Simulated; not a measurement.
Co II, 26 electrons, occupied as [Ar] 3d7.75 4s0.25 (fractional occupations, a model configuration). All-electron calculation, non-relativistic Kohn-Sham, r2SCAN, spin-polarised, spherical densities, point nucleus; open shells are filled with parallel spins first; meta-GGA in the generalised Kohn-Sham scheme. Program: a radial shooting solver on a logarithmic mesh with Libxc functionals.

X-ray form factor f0, the Fourier transform of the density (f0(0) = 26):

| sin(theta)/lambda (1/angstrom) | f0 (electrons) |
|---|---|
| 0.05 | 25.611 |
| 0.1 | 24.547 |
| 0.15 | 23.043 |
| 0.2 | 21.323 |
| 0.25 | 19.547 |
| 0.3 | 17.812 |
| 0.4 | 14.681 |
| 0.5 | 12.155 |
| 0.6 | 10.253 |
| 0.8 | 7.917 |
| 1 | 6.704 |
| 1.25 | 5.732 |
| 1.5 | 4.884 |
| 2 | 3.367 |

Timing: the run behind this took 0.13 s (wall time) on one thread (processor not recorded).
